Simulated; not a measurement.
The numbers below are computed, except where a source is named.
Species: the berkelium ion Bk2+. Configuration: [Xe] 4f14 5d10 5f9 6s1.75 6p6 7s0.25 (fractional occupations, a model configuration).

Code: a radial shooting solver on a logarithmic mesh with Libxc functionals. Model: Dirac Kohn-Sham, AM05, spin-unpolarised, spherical densities, finite nucleus; open shells fill j = l - 1/2 first; Fermi nuclear charge, rms radius 5.82 fm (estimated from 0.836 A^(1/3) + 0.57 fm).

Energy parts (eV):
| part | energy |
|---|---|
| total | -875746.66 |
| kinetic | 1103854.27 |
| electron-nucleus | -2288644.30 |
| Hartree | 323011.60 |
| exchange-correlation | -13968.23 |

Orbitals (lengths in bohr, moments of r in powers of bohr):
| orbital | occ. | eigenvalue (eV) | <r^4> |
|---|---|---|---|
| 1s1/2 | 2 | -131625.1 | 1.476e-07 |
| 2s1/2 | 2 | -25104.06 | 0.00001946 |
| 2p1/2 | 2 | -24289.00 | 0.00001090 |
| 2p3/2 | 4 | -19298.72 | 0.00002261 |
| 3s1/2 | 2 | -6453.394 | 0.0006908 |
| 3p1/2 | 2 | -6073.491 | 0.0005781 |
| 3p3/2 | 4 | -4907.875 | 0.0009820 |
| 3d3/2 | 4 | -4303.554 | 0.0006123 |
| 3d5/2 | 6 | -4074.291 | 0.0007101 |
| 4s1/2 | 2 | -1703.258 | 0.01365 |
| 4p1/2 | 2 | -1527.779 | 0.01367 |
| 4p3/2 | 4 | -1215.587 | 0.02197 |
| 4d3/2 | 4 | -936.0058 | 0.02231 |
| 4d5/2 | 6 | -879.6667 | 0.02533 |
| 4f5/2 | 6 | -511.0369 | 0.02463 |
| 4f7/2 | 8 | -495.7052 | 0.02617 |
| 5s1/2 | 2 | -397.5413 | 0.2299 |
| 5p1/2 | 2 | -326.2847 | 0.2686 |
| 5p3/2 | 4 | -247.4251 | 0.4382 |
| 5d3/2 | 4 | -142.7203 | 0.7004 |
| 5d5/2 | 6 | -130.9979 | 0.8105 |
| 6s1/2 | 1.75 | -69.2636 | 5.643 |
| 6p1/2 | 2 | -48.3141 | 9.097 |
| 6p3/2 | 4 | -35.9387 | 17.39 |
| 5f5/2 | 6 | -19.3457 | 6.918 |
| 5f7/2 | 3 | -17.8654 | 8.208 |
| 7s1/2 | 0.25 | -15.4395 | 220.2 |

The highest occupied level is 7s1/2 at -15.440 eV. The density falls to 0.001 e/bohr^3 at r = 3.79 bohr. Summed over all electrons, <r^2> = 56.67 bohr^2, which gives a Langevin (diamagnetic) susceptibility term of -44.9 x 10^-6 cm^3/mol.

The run behind this took 0.19 s of wall time on one thread (processor not recorded).
